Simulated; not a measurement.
Results of a calculation; reference values are marked as such.
Exchange energies: the exact (Fock) value of the Kohn-Sham orbitals and density-functional approximations, as 100 (|E| - |E exact|)/|E exact|, negative where the magnitude is too small. Species: Pd [Kr] 4d10; He [He]; Rf2+ [Rn] 5f14 7s2. Code: a radial shooting solver on a logarithmic mesh with Libxc functionals. Model: non-relativistic Kohn-Sham, LDA (Slater exchange, Perdew-Wang correlation), spin-polarised, spherical densities, point nucleus. Every spin shell is full or empty, so the densities are truly spherical. Functionals are evaluated on that one density, not self-consistently.

| functional | Pd | He | Rf2+ |
|---|---|---|---|
| exact (hartree) | -138.869 | -0.997931 | -527.341 |
| LDA | -4.94 | -13.65 | -3.34 |
| B88 | +0.10 | +0.29 | +0.08 |
| PBE | -0.35 | -0.84 | -0.30 |
| PBEsol | -2.26 | -5.37 | -1.58 |
| RPBE | -0.15 | +0.90 | -0.20 |
| B86b | +0.08 | +0.13 | +0.01 |
| G96 | +0.41 | +0.58 | +0.51 |
| SCAN | +0.23 | +0.66 | 0.00 |
| MS2 | -0.50 | +0.88 | -0.66 |
| Tao-Mo | -0.72 | +0.88 | -0.80 |
| TASK | -2.27 | +0.66 | -1.63 |
| MVS | +0.11 | +0.72 | +0.04 |

Time and hardware: 3 timed runs behind this needed 0.07 to 0.31 s of wall time each, on one thread (processor not recorded).
